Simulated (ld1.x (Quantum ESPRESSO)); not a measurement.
## Pseudopotential generation for gadolinium (Gd): RRKJ, PBE, fully relativistic.

ld1.x (Quantum ESPRESSO) 7.5 input, shortened:

```
&input
   title='Gd', zed=64., rel=2, dft='PBE', iswitch=3,
   config='[Xe] 4f7 5d1 6s1 6p1', rel_dist='average'
 /
 &inputp
   pseudotype=2, tm=.false., lloc=1,
   nlcc=.true., rcore=0.50
 /
4
6S  1  0   1.00   0.00  3.50  3.50  0.0
5D  3  2   1.00   0.00  2.05  2.05  0.0
4F  4  3   7.00   0.00  1.00  1.00  0.0
5P  2  1   6.00   0.00  2.55  2.55  0.0
 &test
   configts(1)='4f7 5p6 5d1 6s1 6p1'
 /
```

Open shells are filled in proportion to 2j + 1 (rel_dist='average').

Occupied shells without a wave of their own: 6p. They enter only through the test configuration that unscreens the potential, and ld1.x also counts them in the model core charge.

All-electron outer shells of the reference configuration (PBE, scalar-relativistic, ld1.x):

| shell | level (eV) | outermost node (bohr) | outermost maximum (bohr) |
| --- | --- | --- | --- |
| 4d | -149.01 | 0.27 | 0.56 |
| 5s | -51.05 | 0.65 | 1.20 |
| 5p | -28.56 | 0.70 | 1.35 |
| 4f | -9.99 | – | 0.56 |
| 6s | -4.86 | 1.60 | 3.33 |
| 5d | -3.55 | 0.79 | 1.92 |
| 6p | -1.91 | 1.92 | 4.50 |

**Question.** Does this generation succeed?

**Answer.** No. ld1.x (Quantum ESPRESSO) 7.5 stopped with "compute_chi: n is too large": the Bessel-function wave could not be built (negative determinant in compute_phi), and the routine for χ then failed on it.

Run time: the run behind this lasted 0.25 s of wall time on one thread (processor not recorded).
